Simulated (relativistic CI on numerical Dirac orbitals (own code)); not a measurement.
**Fl LXXXVII: what numerical and physical settings do to a radial Dirac CI calculation**

Reference input:

```
atom Fl  Z=114  charge=86  electrons=28
nucleus A=290  rms_radius_fm=6.1036
hamiltonian dirac-coulomb  breit=on  qed=on  c_scale=1
orbitals kli  potential=per-configuration
slater_scale 1
correlation none
mixing on
grid step=0.0125 r_max=2
scf mixing=0.4 start=green max_iterations=150 tolerance=2e-08 node_fill=0.05
configurations
  [Ar] 3d10
  [Ar] 3d9 4s
  [Ar] 3d9 4p
end
```

Computed lowest total energy -41437.59179 Ha, first excitation 32651298.4 cm⁻¹, 30 SCF steps. Runs with settings changed; * marks those that are bad on purpose (the QED terms keep the true α when c is scaled):

```csv
Changed,Outcome,Lowest level,ΔE (Ha),First excitation (cm⁻¹),SCF steps,Message
iteration limit 30,converged,3d10 1S_0,0,32651298.4,30,
iteration limit 20,converged,3d10 1S_0,0,32651298.4,30,
"speed of light × 2, node fill of the KLI weights 0.01",converged,3d10 1S_0,5440,42515677.9,28,
"grid step 0.008, nuclear radius 5.4932 fm",converged,3d10 1S_0,-22.1,32613922.2,30,
SCF tolerance 0.01 *,converged,3d10 1S_0,-0.000253,32651221.1,15,
Slater scale 5 *,converged,3d10 1S_0,0,32592621.5,30,
```
